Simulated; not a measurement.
`CC1[SiH2]S1` and `BC1[SiH2]S1` differ in one atom or group.

PBE0-D4/def2-TZVP geometries, multiplicity 1.

| property | `CC1[SiH2]S1` |
| --- | --- |
| ideal-gas entropy at 298 K and 1 bar (rigid rotor, harmonic PBE0-D4/def2-TZVP) / J/(mol·K) | 308 |
| HOMO energy (PBE0/def2-TZVPP) / eV | -6.93 |
| LUMO energy (PBE/def2-TZVPP) / eV | -1.20 |
| HOMO energy (ωB97M-V/def2-TZVPP) / eV | -9.10 |
| HOMO–LUMO gap (ωB97M-V/def2-TZVPP) / eV | 10.47 |
| LUMO energy (ωB97M-V/def2-TZVPP) / eV | 1.37 |

Q: Give the same properties after the change, and the shifts. (Best estimate.)

A: Computed: 
```tsv
property	`BC1[SiH2]S1`	shift
ideal-gas entropy at 298 K and 1 bar (rigid rotor, harmonic PBE0-D4/def2-TZVP) / J/(mol·K)	309	1
HOMO energy (PBE0/def2-TZVPP) / eV	-7.17	-0.24
LUMO energy (PBE/def2-TZVPP) / eV	-2.08	-0.88
HOMO energy (ωB97M-V/def2-TZVPP) / eV	-9.34	-0.24
HOMO–LUMO gap (ωB97M-V/def2-TZVPP) / eV	10.12	-0.35
LUMO energy (ωB97M-V/def2-TZVPP) / eV	0.78	-0.59
```

With PBE0 the HOMO falls by 0.24 eV and the LUMO falls by 0.76 eV, so the gap narrows by about 0.52 eV. PBE moves the HOMO by -0.24 eV and ωB97M-V by -0.24 eV. The zero-point energy changes by -44.8 kJ/mol with -3 modes.

Positive LUMOs are unbound, so they and the gaps depend on the basis.

Wall-clock times of runs on species here (9 to 10 atoms): PBE0-D4/def2-TZVPP single point (2 runs), 4.2 to 4.4 s each; B97M-V/def2-TZVPP single point (2 runs), 14 s each; PBE0-D4/def2-TZVP relaxation (2 runs), 35 to 38 s each; PBE0-D4/def2-TZVP vibrational analysis (2 runs), 2.6 to 3.2 min each. They ran on 2 threads of Arm Neoverse V1. The hosts were shared, and the program was a development build.
